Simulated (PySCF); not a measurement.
**Removal energies of Bh⁷⁹⁺ from EOM-IP-GCCSD**

Reference: closed-shell Bh⁷⁹⁺, [Ar] 3d10; one electron is removed. Calculated with PySCF 2.14, two-component X2C-1e with screened spin-orbit coupling, an even-tempered Gaussian basis (17 s from 11 bohr⁻², ratio 2.6; 15 p from 15 bohr⁻², ratio 2.6; 10 d from 15 bohr⁻², ratio 2.6; 5 f from 15 bohr⁻², ratio 2.8); frozen [Ar]; the 94 highest virtual spinors dropped; of the others 70 kept and the rest restored at second order. No Breit or QED terms. Binding energies in eV.

```csv
level,Koopmans,second order,EOM-CCSD
3d3/2,11339.0,11338.2,11338.3
3d5/2,10945.9,10945.5,10945.5
```

For comparison, the ionisation energy of Bh⁷⁹⁺ is 10930 ± 140 eV (theoretical estimate listed by NIST; NIST Atomic Spectra Database, ionization energies).

Timing: the PySCF run behind this took 2.4 s of wall time on one thread of AMD EPYC 7R43. The host was shared with other jobs, which can slow a run. Work shared with other runs, such as the integrals, isn't counted.
